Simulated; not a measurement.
```yaml
crystal:
  periodic: [false, false, false]
  atoms:
    - {symbol: C, position_ang: [-0.113205, 1.438397, -0.276725]}
    - {symbol: N, position_ang: [-0.821793, 0.143236, 0.329030]}
    - {symbol: Si, position_ang: [0.068482, -1.360654, 0.440350]}
    - {symbol: F, position_ang: [-0.948689, -2.252905, 0.980937]}
    - {symbol: H, position_ang: [-0.652967, 2.345226, 0.070210]}
    - {symbol: H, position_ang: [0.834172, 1.287485, -0.303685]}
    - {symbol: H, position_ang: [-0.180420, 1.271468, -1.386170]}
    - {symbol: H, position_ang: [1.245495, -1.306379, 1.202274]}
    - {symbol: H, position_ang: [0.436075, -1.692124, -0.833781]}
basis:
  gaussian: {orbitals: ANO-RCC-VTZP}
magnetization: {spin_polarized: true, initial_magnetization: 1}
hamiltonian: {xc: {name: wB97X-V}}
relax: {f_tol: 0.0001, max_steps: 3}
```

```sh
$ dft run in.yaml --threads 4 --pin off --events-out ev --progress --plain --max-ram 10444MiB
```

Shortened log:

```
Functional definition: wB97X-V
1302 factors; their error is unknown
444 factors; integrals over basis functions are off by at most 5.0e-6 eV
mean field evaluation 1: about -13217.4248 eV, gradient 3.1e1 eV
mean field evaluation 2: about -13218.4626 eV, gradient 2.9e1 eV
mean field evaluation 4: about -13221.3387 eV, gradient 1.5e0 eV
mean field evaluation 8: about -13221.3693 eV, gradient 6.6e-2 eV
mean field evaluation 16: about -13221.4149 eV, gradient 2.9e-4 eV
mean field -13221.41491963 eV, -485.8780364996 hartree, gradient 8.4e-6 eV, S^2 0.754144; 2 other end points of the search recorded, 0 dependent functions left out
reference -13221.41491696 eV, -485.8780364015 hartree; 21, 20 occupied and 173, 174 virtual orbitals, 1302 factors
relax step   1: F+E_penalty+E_count = -13221.41491963 eV  Δ(F+E_penalty+E_count) = +0.000e0 eV  max|allowed force component| = 7.621e0 eV/Å  Δτ_max = 0.0000 Å  (106 SCF iters, accepted)
1302 factors; their error is unknown
444 factors; integrals over basis functions are off by at most 6.4e-6 eV
mean field -13222.88823600 eV, -485.9321798776 hartree, gradient 2.5e-5 eV, S^2 0.753942; 0 other end points of the search recorded, 0 dependent functions left out
reference -13222.88823331 eV, -485.9321797784 hartree; 21, 20 occupied and 173, 174 virtual orbitals, 1302 factors
relax step   2: F+E_penalty+E_count = -13222.88823600 eV  Δ(F+E_penalty+E_count) = -1.473e0 eV  max|allowed force component| = 3.049e0 eV/Å  Δτ_max = 0.1781 Å  (63 SCF iters, accepted)
1302 factors; their error is unknown
444 factors; integrals over basis functions are off by at most 6.2e-6 eV
mean field -13223.25703575 eV, -485.9457330185 hartree, gradient 2.2e-5 eV, S^2 0.753958; 0 other end points of the search recorded, 0 dependent functions left out
reference -13223.25703299 eV, -485.9457329167 hartree; 21, 20 occupied and 173, 174 virtual orbitals, 1302 factors
relax step   3: F+E_penalty+E_count = -13223.25703575 eV  Δ(F+E_penalty+E_count) = -3.688e-1 eV  max|allowed force component| = 8.935e-1 eV/Å  Δτ_max = 0.1918 Å  (63 SCF iters, accepted)
Error: geometry relaxation did not converge after 3 steps: max|allowed force component| = 8.93e-1 eV/Å (threshold 1.0e-4). Raise `relax.max_steps` over both its present limit and 3, loosen `relax.f_tol`, or start from a geometry closer to equilibrium. Where this run's directory can be resumed (`checkpoint.write`), a resume goes on for up to `relax.max_steps` more
```

Q: What is wrong with this run?

A: The relaxation is allowed too few steps for its threshold. No converged result was reached.

The run that failed lasted 64 s of wall time on 4 threads of Arm Neoverse V2. The host was shared, and the program was a development build.
